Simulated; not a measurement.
Abstraction of Cl: C2H4Cl2Si + SiH(CH3)Cl → C2H4ClSi + SiH(CH3)Cl2

Species: C2H4Cl2Si `C=C[SiH](Cl)Cl`, singlet; SiH(CH3)Cl, doublet; C2H4ClSi `C=C[SiH]Cl`, doublet; SiH(CH3)Cl2 (methyldichlorosilane), singlet. A radical takes Cl: the energy is the difference in strength between two Si–Cl bonds in different surroundings.

Shapes, held fixed at every level: PBE0-D4/def2-TZVP. Flexible molecules stand in one conformer, not always the lowest. Programs: an electronic-structure code. The zero-point and thermal change to 298 K, harmonic and unscaled (PBE0-D4/def2-TZVP), is -0.3 kJ/mol.

Question: Estimate ΔH(298 K) of this reaction.

Answer: The highest level, CCSD(T)/CBS estimate, gives ΔH(298 K) = -5.9 kJ/mol; the levels span -9.9 to -5.8. The column of differences is taken from that level and isn't an error. No measured value is set beside it here. Spin contamination: C2H4ClSi (⟨S²⟩ up to 0.87). Open shells run unrestricted. The CBS estimate extrapolates MP2 from def2-TZVPP and def2-QZVPP and adds CCSD(T) − MP2 in the triple-zeta set, cores frozen. Core time is wall time times threads, on shared x86 and Arm servers, and rough.

```csv
level,kind,ΔH(298 K) (kJ/mol),less CCSD(T)/CBS estimate,core time (sum over the molecules)
HF/def2-TZVPP,Hartree–Fock,-8.7,-2.8,–
PBE-D4/def2-TZVPP,GGA,-9.9,-4.0,18 s
BHLYP-D4/def2-TZVPP,global hybrid,-7.8,-1.9,25 s
PBE0-D4/def2-TZVPP,global hybrid,-8.5,-2.6,24 s
B2PLYP/def2-TZVPP,double hybrid,-7.2,-1.3,36 s
CCSD(T)/def2-SVP,coupled cluster or CI,-5.8,+0.1,24 s
CCSD(T)/CBS estimate,coupled cluster or CI,-5.9,0.0,11 min
```

Timing: 28 of the runs behind this (inputs of 7 to 9 atoms) needed 0.9 s to 1.9 min of wall time each (median 3.9 s), on 2 to 4 threads of various AMD EPYC and Intel Xeon processors (where recorded), plus one NVIDIA H100 GPU for one of the runs. Some hosts and some GPUs were shared, so the times are rough. The program was a development build.
